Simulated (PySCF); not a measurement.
The PySCF input:
```python
from pyscf import gto, scf, dft

mol = gto.M(
    atom='''
C     1.946450    0.597998    0.284733
O     1.316333   -0.633907   -0.071858
B     0.003324   -0.818345   -0.209059
O    -0.875853    0.206966   -0.018064
C    -2.271671    0.137859   -0.111246
H     1.205154    1.389471    0.392234
H     2.476578    0.451503    1.227108
H     2.659331    0.855085   -0.500026
H    -2.702554   -0.030009    0.880691
H    -2.632898    1.093220   -0.498285
H    -2.594751   -0.667155   -0.777970
''',
    basis='sto-3g',
    charge=0,
    spin=1,
    verbose=4,
)

mf = dft.UKS(mol)
mf.xc = 'b3lyp'
mf.kernel()
```

### Question
What does this run give for the nuclear repulsion energy, <S^2>, dipole moment, total energy, Mulliken (on the basis functions themselves) charges in atom order?

### Answer

```
Property                                                                                                                                                             Result
------------------------------------------------------------------  -------------------------------------------------------------------------------------------------------
nuclear repulsion energy                                                                                                                                        164.1015 Eh
<S^2>                                                                                                                                                                 0.753
dipole moment                                                                                                                                                        1.33 D
total energy                                                                                                                                                   -251.7677 Eh
Mulliken (on the basis functions themselves) charges in atom order  C1 -0.12, O2 -0.26, B3 0.23, O4 -0.26, C5 -0.11, H6 0.09, H7 0.09, H8 0.09, H9 0.08, H10 0.09, H11 0.09
```

These values belong to the state on which the SCF converged, which isn't shown to be the lowest.
